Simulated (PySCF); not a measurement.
Spectrum to structure. The calculation used TDDFT B3LYP/def2-SVPD, vertical, gas phase, core orbitals frozen in the response in PySCF 2.14.0, density-fitted response routines. Geometries: GFN2-xTB, one conformer each.

```csv
state,λ (nm),f
S1,188.5,0.0059
S2,185.6,0.027
S3,182.4,0.0007
S4,179.9,0.0041
S5,176.8,0.0017
S6,176.2,0.0062
S7,172.2,0.0005
S8,171.5,0.0037
```

Triplets computed (Tamm–Dancoff): 5.89, 5.90, 6.29 eV.

Orbital energies (eV): HOMO-3 -10.05, HOMO-2 -9.78, HOMO-1 -9.09, HOMO -8.98, LUMO -1.62, LUMO+1 -1.41, LUMO+2 -0.86.

**Question.** Which candidate is it?
A. `Cn1nncc1Cl`
B. `Cn1cc(Cl)nn1`
C. `N#C[SiH](C#N)CCCl`

**Answer.** C. Its S1, at 6.58 eV, is the highest among the candidates; the nearest of the others has S1 at 5.62 eV. S1 is HOMO→LUMO (94%). Löwdin shares by element: HOMO chlorine 74%, carbon 13% or more, hydrogen 5% or more; LUMO carbon 32% or more, silicon 21%, nitrogen 15% or more (atoms not listed hold the other 32%). At the same level the other candidates give, for their lowest levels:
- `Cn1cc(Cl)nn1`: 221 nm (f 0.004); 207 nm (f 0.075); 191 nm (f 0.005); 184 nm (f 0.001); 181 nm (f 0.006); T1 4.43 eV; HOMO -7.21, LUMO -0.74 eV
- `Cn1nncc1Cl`: 224 nm (f 0.004); 198 nm (f 0.000); 194 nm (f 0.147); 188 nm (f 0.001); 185 nm (f 0.007); T1 4.57 eV; HOMO -7.36, LUMO -0.58 eV

Shape of the structure used: `[N:1]#[C:2][SiH:3]([C:4]#[N:5])[CH2:6][CH2:7][Cl:8]`: C2–Si3–C6–C7 47°, Si3–C6–C7–Cl8 50°.

Cost: 3 timed runs behind this (TDDFT B3LYP/def2-SVPD; inputs of 11 to 13 atoms) needed 23 to 51 s of wall time each, on one thread of Arm Neoverse V1 or Arm Neoverse V2 (where recorded). Some hosts were shared with other jobs.
